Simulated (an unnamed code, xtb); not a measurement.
## CH3BF2Ga+: which of two structures lies lower

We compare I, a singlet given by its coordinates, with II, a singlet given by its coordinates. Both are isolated ions in the gas phase, relaxed with B3LYP-D3(BJ)/def2-SVP.

I (Å):

```xyz
8

C    -0.4312   -1.4263   -0.4999
B     2.2774    1.0461    1.2716
F     1.8873    2.2385    1.5975
F     3.4742    0.5901    1.4722
Ga    0.8508   -0.2564    0.3394
H    -0.9166   -2.0480    0.2708
H    -1.1915   -0.8201   -1.0197
H     0.0877   -2.0743   -1.2255
```

Close contacts (Å): C1–Ga5 1.93, B2–F3 1.30, B2–F4 1.30, B2–Ga5 2.14, C1–H6 1.10, C1–H7 1.10, C1–H8 1.10.

II (Å):

```tsv
atom	x (Å)	y (Å)	z (Å)
C	-0.3932	0.8477	-1.3734
B	0.4263	0.2279	-0.2445
F	0.8867	0.6612	0.8721
F	1.4419	-3.5829	-0.7277
Ga	1.0216	-1.9381	-0.4856
H	-0.6238	1.9018	-1.1447
H	0.1553	0.7959	-2.3324
H	-1.3384	0.2937	-1.5246
```

Close contacts (Å): C1–B2 1.53, B2–F3 1.28, B2–Ga5 2.26, F4–Ga5 1.71, C1–H6 1.10, C1–H7 1.11, C1–H8 1.11.

Task: Which of the two would you expect CCSD(T)/def2-SVP + ΔMP2/def2-TZVPP electronic energies to favour?

Result: Structure I; the calculation gives E(II) − E(I) = +17.1 kcal/mol.

Level by level:

```csv
level,geometry,E(II) − E(I) (kcal/mol),departure from the last row (kcal/mol),"job, with rough time for the two"
GFN2-xTB,GFN2-xTB,−31.4,−48.5,optimisation
HF/STO-3G,GFN2-xTB,+28.7,+11.6,"single point, 0.64 s"
r2SCAN-D4/def2-SVP,GFN2-xTB,+13.9,−3.1,"single point, 3.6 s"
B3LYP-D3(BJ)/def2-SVP,B3LYP-D3(BJ)/def2-SVP,+15.9,−1.2,"optimisation, 33 s"
HF/def2-SVP,B3LYP-D3(BJ)/def2-SVP,+19.6,+2.5,part of the CCSD(T) run
MP2/def2-SVP,B3LYP-D3(BJ)/def2-SVP,+17.4,+0.3,part of the CCSD(T) run
CCSD(T)/def2-SVP,B3LYP-D3(BJ)/def2-SVP,+17.3,+0.3,single point
CCSD(T)/def2-SVP + ΔMP2/def2-TZVPP,B3LYP-D3(BJ)/def2-SVP,+17.1,,"single point, 31 s"
```

GFN2-xTB puts the two in the other order. The largest departure from CCSD(T)/def2-SVP + ΔMP2/def2-TZVPP is that of GFN2-xTB, 48.5 kcal/mol. The last row adds to CCSD(T) the change of the MP2 difference between the two basis sets, here −0.3 kcal/mol.

With harmonic frequencies from B3LYP-D3(BJ)/def2-SVP (ideal gas, rigid rotor, one conformer each, 298.15 K, 1 atm): on the last row, ΔE + ΔZPE = +16.8 kcal/mol. A mode under 50 cm⁻¹ makes harmonic enthalpies and free energies unreliable, so none is given.

The correlated steps freeze 13 core orbitals; the filled d shell of Ga is correlated, in a basis made for valence electrons. Codes used: unnamed code, xtb 6.7.1; the last row on 2 threads of Arm Neoverse V2 on a shared host.
